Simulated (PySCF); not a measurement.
PySCF input:

```python
from pyscf import gto, scf, dft

mol = gto.M(
    atom='''
    Si    0.11510909    0.00000000   -1.55811833
    C    -0.53717574    0.00000000    0.00000000
    Si    0.11510909    0.00000000    1.55811833
    ''',
    basis='def2-tzvpd',
    charge=0,
    spin=0,
    verbose=4,
)

mf = dft.RKS(mol, xc='bp86').density_fit(auxbasis='def2-universal-jkfit')
mf.grids.level = 3
mf.conv_tol = 1e-9
mf.max_cycle = 100
mf.max_memory = 1500
mf.kernel()
if not mf.converged:
    mf = mf.newton()
    mf.kernel(mf.make_rdm1())
mf.analyze()
```

Question: Which total energy does the run end on?

Answer: -617.05851 Eh (BP86/def2-TZVPD).
